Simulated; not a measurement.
Values are calculated unless marked as measured or tabulated.
Correlation energies from several functionals, in hartree. Species: I2+ [Kr] 4d10 5s2 5p3; Cr [Ar] 3d5 4s1. Level of theory: non-relativistic Kohn-Sham, LDA (Slater exchange, Perdew-Wang correlation), spin-polarised, spherical densities, point nucleus (a radial shooting solver on a logarithmic mesh with Libxc functionals). Every spin shell is full or empty, so the densities are truly spherical. Functionals are evaluated on that one density, not self-consistently.

functional      I2+        Cr
PW92        -4.9534   -1.9370
VWN5        -4.9754   -1.9468
Chachiyo    -4.8884   -1.9002
PBEsol      -3.1248   -1.1354
LYP         -2.6057   -1.0085
P86         -3.1319   -1.1160
AM05        -4.6213   -1.7751
OP (B88)    -2.5268  -0.96771
TPSS        -2.7615  -0.98279
revTPSS     -2.7934   -1.0016
SCAN        -2.7595  -0.99240
r2SCAN      -2.7771   -1.0012
B95         -3.3837   -1.1535
Tao-Mo      -2.6691  -0.92340

Run times: of two timed runs behind this, the shorter needed 0.13 s of wall time and the longer 0.18 s, on one thread (processor not recorded).
